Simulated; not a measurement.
`C=C[Si](F)Cl` radical, 8 atoms. The species carries charge 0 and has multiplicity 2. All runs use 4 threads of an Intel Xeon Platinum 8488C on a shared host. Correlated methods freeze the cores. Open-shell runs search over several starts.

(1) Give the basis size and wall time and peak host memory of each of these runs. UHF-MP2/def2-QZVPP energy; UHF-CCSD(T)/def2-SVP energy; UKS BHLYP-D4/def2-TZVPP energy; UKS LC-ωPBE/def2-TZVPP energy; UKS PBE0-D4/def2-TZVP frequencies; UKS ωB97X-V/def2-TZVPP energy; direct RPA on PBE orbitals/def2-TZVPP energy; UHF-CCSD(T)/def2-TZVPP energy; UKS r2SCAN0-D4/def2-TZVPP energy; UKS ωB97M-V/def2-QZVPP energy; UKS ωB97M-V/def2-SVP energy; UKS PBE0-D4/def2-TZVP relaxation (9 steps). (Best estimate.)

Results:

(1) The calculation gave: Other jobs shared the machine, so times are rough.

```csv
level,job,functions,wall time,peak host memory (GiB)
UKS ωB97M-V/def2-SVP,energy,93,4.3 s,0.46
UKS LC-ωPBE/def2-TZVPP,energy,219,5.5 s,0.48
direct RPA on PBE orbitals/def2-TZVPP,energy,219,6 s,0.65
UKS BHLYP-D4/def2-TZVPP,energy,219,6.5 s,0.76
UKS r2SCAN0-D4/def2-TZVPP,energy,219,8.5 s,0.78
UHF-CCSD(T)/def2-SVP,energy,93,11 s,0.67
UKS ωB97X-V/def2-TZVPP,energy,219,11 s,0.95
UKS ωB97M-V/def2-QZVPP,energy,401,18 s,2.2
UKS PBE0-D4/def2-TZVP,relaxation (9 steps),185,40 s,0.58
UHF-MP2/def2-QZVPP,energy,401,42 s,2.1
UKS PBE0-D4/def2-TZVP,frequencies,185,80 s,0.56
UHF-CCSD(T)/def2-TZVPP,energy,219,3.7 min,8.8
```

LC-ωPBE has ω = 0.4 bohr⁻¹.
